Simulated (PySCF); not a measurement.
## Substituent chemical shifts

Parent skeleton `[SiH3:1][c:2]1[cH:3][cH:4][cH:5][o:6]1`; one hydrogen on atom 4 is replaced by X. Hydrogens on one atom are averaged.

Calculated, not measured (PySCF 2.14.0 with density-fitted response routines): shieldings: GIAO PBE0/pcSseg-1, GFN2-xTB geometry. Non-relativistic Hamiltonian, no solvent, averaged over atoms made equivalent by symmetry, fast rotation or ring inversion, single conformer.

Referencing at the same level of theory: 29Si (σref 349.16), 13C (σref 186.93), 1H (σref 31.72) against TMS; H2O for 17O (σref 336.08).

Parent (X = H): Si1 -86.9, C2 152.8, C3 130.6, C4 116.8, C5 154.2, O6 323.2, H(Si1) 4.47, H(C3) 7.12, H(C5) 7.90 ppm. Effects are Δδ = δ(X) − δ(H), positive for deshielding.

**Question.** Give Δδ (ppm) for X = COOH, cBu, COOCH3, nPr, SOCH3, CF3, cPr, tBu, CHF2.

**Answer.** 
```tsv
X	SMILES	Si1	C2	C3	C4	C5	O6	H(Si1)	H(C3)	H(C5)
COOH	O=C(O)c1coc([SiH3])c1	+1.0	+2.2	+2.4	+8.0	+5.9	+3.2	+0.02	+0.49	+0.49
cBu	[SiH3]c1cc(C2CCC2)co1	-0.3	+1.6	-1.3	+22.9	-4.5	-9.8	-0.01	+0.17	-0.27
COOCH3	COC(=O)c1coc([SiH3])c1	+0.7	+1.3	+0.9	+10.1	+7.2	+2.6	-0.02	+0.27	+0.63
nPr	CCCc1coc([SiH3])c1	-0.6	-0.6	+4.2	+16.9	-2.6	+0.4	-0.02	-0.17	-0.15
SOCH3	C[S@](=O)c1coc([SiH3])c1	+0.7	+2.9	-5.0	+30.0	+0.2	-0.1	-0.01	-0.38	+0.26
CF3	FC(F)(F)c1coc([SiH3])c1	+1.6	+1.6	-1.9	+10.7	+0.5	+3.7	+0.03	+0.21	+0.33
cPr	[SiH3]c1cc(C2CC2)co1	+0.0	-1.3	+1.7	+22.3	-9.6	-3.1	-0.01	-0.01	-0.63
tBu	CC(C)(C)c1coc([SiH3])c1	-0.4	+1.0	-0.3	+27.1	-5.9	-10.5	-0.03	+0.00	-0.32
CHF2	FC(F)c1coc([SiH3])c1	+1.1	+0.5	-1.2	+14.0	+0.6	+5.6	+0.03	-0.03	+0.47
```

**Question.** Which position responds most, and to which substituents?

**Answer.** C4: from +8.0 ppm with COOH to +30.0 ppm with SOCH3.

Unscaled 17O shifts of doubly bonded oxygen tend to come out too high, by tens of ppm or more. Experimental scales use liquid or dissolved standards, which lie at an offset from isolated H2O (liquid H2O: subtract about 36 ppm).

Timing: 10 timed runs behind this (PBE0/pcSseg-1 NMR shielding; inputs of 12 to 24 atoms) needed 14 s to 2.1 min of wall time each (median 71 s), on one thread of various Arm Neoverse and Intel Xeon processors (where recorded). Some hosts were shared, so the times are rough.
